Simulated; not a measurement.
The platinum ion Pt4+, configuration [Xe] 4f14 5d6 (the NIST ground configuration). Calculated with a radial shooting solver on a logarithmic mesh with Libxc functionals: Dirac Kohn-Sham, PBE, spin-unpolarised, spherical densities, finite nucleus; open shells are shared between the two j in proportion to 2j + 1; Fermi nuclear charge, rms radius 5.427 fm.

Normalised radial functions P(r) = r R(r) (large component), r in bohr:

r           5p1/2
0.003317   0.0333
0.005192   0.0572
0.008126   0.0984
0.01272    0.1633
0.01991    0.2467
0.03116    0.3028
0.04877    0.2193
0.07633   -0.1001
0.1195    -0.4205
0.187     -0.1240
0.2927     0.5761
0.4581     0.2110
0.717     -0.9370
1.122     -1.0393
1.757     -0.3664
2.749     -0.0391
4.303     -0.0008
6.735     0.0000

5p1/2: eigenvalue -117.18 eV, 3 radial nodes at r = 0.0681, 0.202, 0.497 bohr, <r> = 1.02 bohr, 90 % of the charge inside 1.47 bohr.

Timing: the run behind this needed 0.19 s (wall time) on one thread (processor not recorded).
